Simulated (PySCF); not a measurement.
The vertical singlet excitations below were computed for one of the candidates. Level of theory: PySCF, TDDFT CAM-B3LYP/def2-SVPD, vertical, gas phase, core orbitals frozen in the response. Geometries: GFN2-xTB, one conformer each.

```json
{"state": "S1", "E (eV)": "5.56", "λ (nm)": "223.1", "f": "0.0016"}
{"state": "S2", "E (eV)": "6.20", "λ (nm)": "199.9", "f": "0.029"}
{"state": "S3", "E (eV)": "6.79", "λ (nm)": "182.5", "f": "0.0020"}
{"state": "S4", "E (eV)": "7.05", "λ (nm)": "175.9", "f": "0.0023"}
{"state": "S5", "E (eV)": "7.27", "λ (nm)": "170.4", "f": "0.017"}
{"state": "S6", "E (eV)": "7.37", "λ (nm)": "168.2", "f": "0.035"}
{"state": "S7", "E (eV)": "7.44", "λ (nm)": "166.6", "f": "0.061"}
{"state": "S8", "E (eV)": "7.65", "λ (nm)": "162.1", "f": "0.0072"}
```

Orbital energies (eV): HOMO-3 -10.90, HOMO-2 -9.89, HOMO-1 -9.60, HOMO -8.23, LUMO 0.79, LUMO+1 0.94, LUMO+2 1.28.

Question: Which candidate is it? All have the formula C2H10O2SSi2.
A. `S([SiH](OC)OC)[SiH3]`
B. `CO[SiH2]S[SiH2]OC`
C. `CO[SiH2][Si@H](O)SC`
D. `C([SiH2]SC)[SiH](O)O`

Answer: D. Its S1 lies at 5.56 eV; the nearest of the others has S1 at 5.81 eV. S1 is HOMO→LUMO (84%). Löwdin shares by element: HOMO sulfur 69%, carbon 10% or more, silicon 8% or more; LUMO sulfur 35%, silicon 18% or more, carbon 9% or more, hydrogen 6% or more (atoms not listed hold the other 32%). At the same level the other candidates give, for their lowest levels:
- `CO[SiH2][Si@H](O)SC`: 4.77 eV (f 0.012); 5.71 eV (f 0.004); 6.18 eV (f 0.095); 6.35 eV (f 0.020); 6.63 eV (f 0.001); T1 4.47 eV; HOMO -7.88, LUMO 0.12 eV
- `CO[SiH2]S[SiH2]OC`: 5.81 eV (f 0.008); 6.18 eV (f 0.000); 6.66 eV (f 0.015); 7.19 eV (f 0.005); 7.22 eV (f 0.017); T1 5.50 eV; HOMO -8.39, LUMO 0.61 eV
- `CO[SiH](OC)S[SiH3]`: 6.30 eV (f 0.020); 6.72 eV (f 0.010); 6.87 eV (f 0.005); 7.26 eV (f 0.031); 7.40 eV (f 0.039); T1 5.95 eV; HOMO -8.68, LUMO 0.83 eV
Triplets come from the Tamm–Dancoff approximation.

Cost: 4 timed runs behind this (TDDFT CAM-B3LYP/def2-SVPD; inputs of 17 atoms) needed 57 s to 2.8 min of wall time each, on one thread of Arm Neoverse V2 or Intel Xeon at 2.5 GHz. The hosts were shared, so the times are rough.
